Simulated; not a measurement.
Og I, 118 electrons, occupied as [Rn] 5f14 6d10 7s2 7p6 (a chosen configuration; the ground configuration is not known). Calculated with a radial shooting solver on a logarithmic mesh with Libxc functionals: non-relativistic Kohn-Sham, exchange-only LDA, spin-polarised, spherical densities, point nucleus; relativity is left out, which matters for an element this heavy.

X-ray form factor f0, the Fourier transform of the density (f0(0) = 118):

sin(theta)/lambda (1/angstrom),f0 (electrons)
0.05,116.085
0.1,111.278
0.15,105.365
0.2,99.532
0.25,94.135
0.3,89.128
0.4,79.957
0.5,71.872
0.6,64.997
0.8,54.296
1,46.152
1.25,38.429
1.5,32.954
2,25.351

Run time: the calculation behind this took 0.52 s of wall time on one thread (processor not recorded).
